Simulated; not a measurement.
The numbers below are computed, except where a source is named.
Th4+, 86 electrons, occupied as [Rn].

Code: a radial shooting solver on a logarithmic mesh with Libxc functionals. Model: Dirac Kohn-Sham, PBE, spin-unpolarised, spherical densities, finite nucleus; Fermi nuclear charge, rms radius 5.7848 fm.

Energy parts (eV):
| part | energy |
|---|---|
| total | -721638.68 |
| kinetic | 872657.34 |
| electron-nucleus | -1849072.67 |
| Hartree | 267248.97 |
| exchange-correlation | -12472.32 |

Orbitals (lengths in bohr, moments of r in powers of bohr; <r^-3> diverges for s and p1/2; r(90%) holds 90 % of the orbital's charge):
orbital  occ.  eigenvalue (eV)  <r^-3>   <1/r>      <r^2>  r(90%)
1s1/2       2        -109697.7       -   117.8  0.0002787  0.0261
2s1/2       2        -20348.69       -   29.65   0.004121  0.0924
2p1/2       2        -19626.69       -   29.63   0.002849  0.0801
2p3/2       4        -16194.14   32620   22.22   0.004017  0.0933
3s1/2       2        -5124.115       -   10.82    0.02664   0.225
3p1/2       2        -4792.053       -   10.73    0.02397   0.216
3p3/2       4        -4005.911    8014   8.776    0.03013   0.241
3d3/2       4        -3469.048    1422   8.678    0.02268   0.216
3d5/2       6        -3307.688    1108   8.274    0.02432   0.223
4s1/2       2        -1312.932       -   4.631     0.1243   0.475
4p1/2       2        -1163.585       -   4.524     0.1243   0.479
4p3/2       4        -960.9782    2086   3.851     0.1524   0.529
4d3/2       4        -720.0565   345.2   3.668     0.1530   0.540
4d5/2       6        -682.5693   262.0   3.526     0.1621   0.556
4f5/2       6        -366.6012   63.49   3.248     0.1588   0.572
4f7/2       8        -357.0435   59.58   3.195     0.1635   0.580
5s1/2       2        -314.7780       -   2.035     0.5450   0.986
5p1/2       2        -257.7974       -   1.924     0.5960    1.04
5p3/2       4        -211.3503   476.6   1.678     0.7314    1.15
5d3/2       4        -127.5926   64.18   1.454     0.9452    1.33
5d5/2       6        -120.7400   48.12   1.403      1.004    1.37
6s1/2       2         -77.9990       -  0.8735      2.572    2.15
6p1/2       2         -61.1779       -  0.7832      3.140    2.38
6p3/2       4         -52.7658   85.52  0.6918      3.874    2.65

The highest occupied level is 6p3/2 at -52.766 eV. For comparison, the ionisation energy in NIST's Atomic Spectra Database is 58 eV (theoretical). In exact Kohn-Sham theory the highest level is minus the ionisation energy, but local and semilocal functionals leave it too shallow, through self-interaction and a potential that decays too fast; potentials with the right tail come closer. Summed over all electrons, <r^2> = 47.37 bohr^2, which gives a Langevin (diamagnetic) susceptibility term of -37.5 x 10^-6 cm^3/mol. The electron density at the nucleus is 5.217e+06 e/bohr^3.

The calculation behind this took 0.19 s of wall time on one thread (processor not recorded).
